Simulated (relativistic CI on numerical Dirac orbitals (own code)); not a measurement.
Computed by Dirac-Coulomb-Breit CI, orbitals from a KLI potential per configuration, a model potential for QED, unscaled Slater integrals (own radial code, finite nucleus).

Configurations in the expansion (outside the closed core [Ar] 3d10): 4s²4p⁶4d¹⁰4f¹³, 4s²4p⁶4d⁹4f¹⁴, 4s²4p⁶4d¹⁰4f¹²5s, 4s²4p⁶4d¹⁰4f¹¹5s², 4s²4p⁶4d¹⁰4f¹²5p, 4s²4p⁵4d¹⁰4f¹⁴, 4s²4p⁶4d¹⁰4f¹¹5s5p, 4s²4p⁶4d¹⁰4f¹²5d, 4s²4p⁶4d⁹4f¹³5s, 4s²4p⁶4d¹⁰4f¹¹5p², 4s²4p⁶4d¹⁰4f¹¹5s5d, 4s²4p⁶4d⁹4f¹²5s², 4s4p⁶4d¹⁰4f¹⁴, 4s²4p⁶4d⁸4f¹⁴5s, 4s²4p⁶4d¹⁰4f¹²5f, 4s²4p⁶4d¹⁰4f¹¹5p5d, 4s²4p⁶4d⁹4f¹²5s5p, 4s²4p⁶4d⁹4f¹³5p, 4s²4p⁶4d⁸4f¹⁴5p, 4s²4p⁶4d¹⁰4f¹²6s, 4s²4p⁶4d¹⁰4f¹²5g, 4s²4p⁶4d¹⁰4f¹¹5d², 4s²4p⁶4d⁹4f¹²5p², 4s²4p⁶4d⁸4f¹³5s², 4s²4p⁶4d¹⁰4f¹²6p, 4s²4p⁶4d⁹4f¹³5d, 4s²4p⁵4d¹⁰4f¹²5s², 4s²4p⁶4d⁸4f¹⁴5d, 4s²4p⁵4d¹⁰4f¹³5s, 4s²4p⁶4d¹⁰4f¹²6d, 4s²4p⁵4d⁹4f¹⁴5s, 4s²4p⁶4d¹⁰4f¹²7s, 4s²4p⁶4d⁹4f¹³6s, 4p⁶4d¹⁰4f¹⁴5s. Levels of other configurations are missing.

At this charge energies of transitions that change n are usually good to better than 1 %, and those within a shell (Δn = 0) to a few per cent.

Outline of the computed level scheme of Db XLVII. Lowest level of each configuration: 4s²4p⁶4d¹⁰4f¹³ ²F°7/2 at 0.000 eV; 4s²4p⁶4d¹⁰4f¹²5s ⁴H13/2 at 342.815 eV; 4s²4p⁶4d¹⁰4f¹²5p ⁴G°11/2 at 440.938 eV; 4s²4p⁶4d⁹4f¹⁴ ²D5/2 at 464.816 eV.

Some strong electric-dipole decays among the lowest 45 levels: 4s²4p⁶4d⁹4f¹⁴ ²D5/2 → 4s²4p⁶4d¹⁰4f¹³ ²F°7/2 (3.6e+12 s⁻¹); 4s²4p⁶4d⁹4f¹⁴ ²D5/2 → 4s²4p⁶4d¹⁰4f¹³ ²F°5/2 (1.5e+11 s⁻¹); 4s²4p⁶4d¹⁰4f¹²5p ²H°11/2 → 4s²4p⁶4d¹⁰4f¹²5s ²I13/2 (5.2e+10 s⁻¹); 4s²4p⁶4d¹⁰4f¹²5p ²F°7/2 → 4s²4p⁶4d¹⁰4f¹²5s ⁴F9/2 (5.1e+10 s⁻¹); 4s²4p⁶4d¹⁰4f¹²5p ⁴G°11/2 → 4s²4p⁶4d¹⁰4f¹²5s ⁴H13/2 (5.0e+10 s⁻¹); 4s²4p⁶4d¹⁰4f¹²5p ²K°13/2 → 4s²4p⁶4d¹⁰4f¹²5s ²I11/2 (4.4e+10 s⁻¹); 4s²4p⁶4d¹⁰4f¹²5p ²I°13/2 → 4s²4p⁶4d¹⁰4f¹²5s ²H11/2 (4.3e+10 s⁻¹); 4s²4p⁶4d¹⁰4f¹²5p ²G°9/2 → 4s²4p⁶4d¹⁰4f¹²5s ²F7/2 (4.1e+10 s⁻¹).

LS names give the leading component of a level, which can be under half, so a name can repeat, a term be missing and a line seem to break the LS rules.

The run behind this needed 13 s (wall time) on one thread (processor not recorded).
